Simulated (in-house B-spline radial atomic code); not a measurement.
Configurations of Rf⁺, with energies counted from [Rn] 5f14 (6d3/2)1 7s2. Level of theory: Dirac-Hartree-Fock, average of each configuration as written, Fermi nucleus of rms radius 5.95324 fm; calculated with a radial B-spline atomic code at the basis-set limit. Energies include first-order Breit, QED and recoil terms.

Occupations are held fixed; configurations that lie above the ionisation limit could autoionise.

```tsv
configuration	E - E(ref) (eV)	highest orbital	its <r> (bohr)
[Rn] 5f14 (5g9/2)1 7s2	11.071	5g9/2	13.72
[Rn] 5f14 7s2 (8g7/2)1	12.399	8g7/2	42.93
[Rn] 5f14 (6d5/2)1 7s1 (11p1/2)1	13.474	11p1/2	30.96
[Rn] 5f14 (6d5/2)1 7s1 (11f7/2)1	14.095	11f7/2	56.96
[Xe] 4f14 5d10 5f14 6s2 (6p1/2)2 (6p3/2)3 (6d3/2)1 7s2 (9g9/2)1	41.746	9g9/2	55.67
[Xe] 4f14 5d10 5f14 6s2 (6p1/2)1 (6p3/2)4 (6d3/2)1 7s2 (11d5/2)1	63.687	11d5/2	40.24
```

Q: Order these further configurations by energy, lowest first.
A. [Rn] (5f5/2)5 (5f7/2)8 (6d3/2)1 7s2 (7g9/2)1
B. [Xe] 4f14 5d10 5f14 6s2 (6p1/2)1 (6p3/2)4 (6d3/2)1 (6f5/2)1 7s2
C. [Xe] 4f14 5d10 5f14 6s2 (6p1/2)2 (6p3/2)3 (6d5/2)1 7s2 (11f7/2)1
D. [Rn] 5f14 (6d5/2)1 7s2
E. [Xe] 4f14 (5d3/2)4 (5d5/2)5 5f14 6s2 6p6 (6d3/2)1 7s2 11s1

A: D (0.67082 eV), A (31.343 eV), C (43.141 eV), B (61.184 eV), E (186.35 eV).

Q: How far above the reference does [Rn] 5f14 7s2 (10g7/2)1 lie?

A: 12.705 eV; its least bound orbital is 10g7/2 with <r> = 69.91 bohr.

Q: How far above the reference does [Rn] (5f5/2)6 (5f7/2)7 (5g7/2)1 (6d5/2)1 7s2 lie?

A: 28.416 eV; its least bound orbital is 5g7/2 with <r> = 13.73 bohr.

Time and hardware: 14 timed runs behind this took 2.2 to 9.9 s of wall time each (median 6.7 s), on one thread (processor not recorded).
